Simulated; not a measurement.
CH6AlFSi: structure from calculated spectroscopic constants

These gas-phase data were calculated for one isomer of CH6AlFSi at B3LYP-D3(BJ)/def2-SVP (harmonic, unscaled wavenumbers; equilibrium rotational constants with average atomic masses):

- rotational constants: 7.291, 2.156, 1.715 GHz
- all wavenumbers above 1500 cm⁻¹: 3129, 3129, 3035, 2175, 2175, 1935

Candidates:

(1) `[F][AlH][CH2][SiH3]`, a singlet
(2) `C[SiH2][AlH][F]`, a singlet

Assign the data to one candidate and say why.

Candidate (2). 2 modes lie between 2000 and 2380 cm⁻¹, one for each Si–H bond, while (1) has 3.

The same quantities for all candidates:

```tsv
	rotational constants (GHz)	wavenumbers above 1500 cm⁻¹	E above the lowest, B3LYP-D3(BJ)/def2-SVP (kcal/mol)
(1)	10.38, 1.802, 1.707	3093, 3027, 2215, 2214, 2207, 1971	0.0
(2)	7.291, 2.156, 1.715	3129, 3129, 3035, 2175, 2175, 1935	3.2
```

Harmonic stretches to hydrogen usually lie a few per cent above observed fundamentals. Each candidate is one conformer. Programs: an electronic-structure code.

Timing: 4 timed runs behind this (inputs of 10 atoms) took 48 s to 1.8 min of wall time each, on 2 threads of Arm Neoverse V1. The hosts were shared, so the times are rough. The program was a development build.
